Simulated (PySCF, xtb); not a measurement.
Al(Me)(OH)(NH2) (CH6AlNO), SMILES [CH3][Al]([NH2])[OH]. One conformer was computed; it need not be the lowest.

Harmonic wavenumbers (cm⁻¹) from GFN2-xTB (xtb) at its own minimum, in rising order: 38, 144, 173, 220, 249, 343, 354, 434, 475, 561, 606, 625, 780, 915, 1288, 1456, 1464, 1486, 2964, 2973, 2989, 3430, 3466, 3785.

What does B3LYP-D3(BJ)/def2-SVP run with PySCF 2.14.0 give at its own minimum? (The exact figures need the calculation; the answer reports its results.)

46, 178, 224, 225, 277, 364, 406, 518, 588, 626, 661, 703, 822, 906, 1220, 1431, 1433, 1530, 3021, 3104, 3115, 3570, 3653, 3937. Paired by order, the mean absolute difference is 67 cm⁻¹ and the zero-point energies are 44.6 and 46.5 kcal/mol.
